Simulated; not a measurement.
Bi4+, configuration [Xe] 4f14 5d9.75 6s1 6p0.25 (fractional occupations, a model configuration). All-electron calculation, Dirac Kohn-Sham, LDA (Slater exchange, Perdew-Wang correlation), spin-unpolarised, spherical densities, point nucleus; open shells are shared between the two j in proportion to 2j + 1. Program: a radial shooting solver on a logarithmic mesh with Libxc functionals.

X-ray form factor f0, the Fourier transform of the density (f0(0) = 79):

| sin(theta)/lambda (1/angstrom) | f0 (electrons) |
|---|---|
| 0.05 | 78.333 |
| 0.1 | 76.437 |
| 0.15 | 73.589 |
| 0.2 | 70.137 |
| 0.25 | 66.407 |
| 0.3 | 62.648 |
| 0.4 | 55.628 |
| 0.5 | 49.632 |
| 0.6 | 44.644 |
| 0.8 | 36.848 |
| 1 | 30.793 |
| 1.25 | 24.816 |
| 1.5 | 20.453 |
| 2 | 15.525 |

Timing: the calculation behind this took 0.19 s of wall time on one thread (processor not recorded).
